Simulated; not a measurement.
Cost and result for the atomization energy of `[Cl][Al]1[CH]=[CH]1` (6 atoms, 6 bonds).

Total charge 0; spin multiplicity 1. All single points use the PBE0-D4/def2-TZVP geometry. Program: an electronic-structure code. All runs use 2 threads of an Arm Neoverse V1 on a shared host. Times are those of one run each, without the atoms' runs, and a repeat can differ threefold. Electronic energies, without spin–orbit coupling; frozen cores. CCSD(T)/CBS adds CCSD(T) − MP2 in def2-TZVPP to the MP2 limit, and its time is that of the two runs behind it. T1 = 0.012. B3LYP takes the VWN-RPA correlation (the form of Gaussian; ORCA's B3LYP/G). HSE06 is the plane-wave form, built on full-range PBE exchange.

CCSD(T)/CBS is a level of theory with its own doubt, some kJ/mol a heavy atom from the limit and from the frozen cores, so smaller differences don't rank the functionals.

| level | functions | wall time | atomization (kJ/mol) | difference from CCSD(T)/CBS | per bond |
| --- | --- | --- | --- | --- | --- |
| LDA (SPW92)/def2-TZVPP | 174 | 1.1 s | 2585.1 | 332.3 | 55.4 |
| CCSD(T)/def2-SVP | 74 | 1.2 s | 2135.3 | -117.5 | -19.6 |
| PBE-D4/def2-TZVPP (with forces) | 174 | 2.3 s | 2316.1 | 63.3 | 10.6 |
| HSE06-D4/def2-TZVPP | 174 | 2.7 s | 2275.3 | 22.5 | 3.7 |
| CAM-B3LYP-D4/def2-TZVPP | 174 | 2.8 s | 2240.6 | -12.2 | -2.0 |
| B3LYP-D4/def2-TZVPP (with forces) | 174 | 3.6 s | 2233.2 | -19.6 | -3.3 |
| B2PLYP/def2-TZVPP | 174 | 4.1 s | 2225.8 | -27.0 | -4.5 |
| PBE-QIDH/def2-TZVPP | 174 | 4.3 s | 2261.0 | 8.2 | 1.4 |
| r2SCANh-D4/def2-TZVPP | 174 | 4.8 s | 2261.7 | 8.9 | 1.5 |
| B97M-V/def2-TZVPP | 174 | 9.5 s | 2286.9 | 34.1 | 5.7 |
| MP2/def2-QZVPP | 314 | 12 s | 2301.2 | 48.4 | 8.1 |
| CCSD(T)/def2-TZVPP | 174 | 26 s | 2187.2 | -65.6 | -10.9 |
| CCSD(T)/CBS(def2) | – | 38 s | 2252.8 | 0.0 | 0.0 |

From BLYP to BHLYP (50 % exact exchange), in def2-TZVPP and without D4, the atomization energy moves by −54.9 kJ/mol: exact exchange takes away binding that semilocal exchange gives to molecules. In def2-TZVPP, CCSD(T) changes the Hartree–Fock value by +545.3 kJ/mol (the triples alone add +48.3 kJ/mol) and MP2 changes it by +620.9 kJ/mol; breaking electron pairs costs correlation energy, which Hartree–Fock lacks. At CCSD(T), def2-SVP lies −117.5 kJ/mol from the extrapolated value and def2-TZVPP −65.6 kJ/mol: correlation converges slowly with the basis, and small sets miss more of it in the bonded molecule than in its fragments.
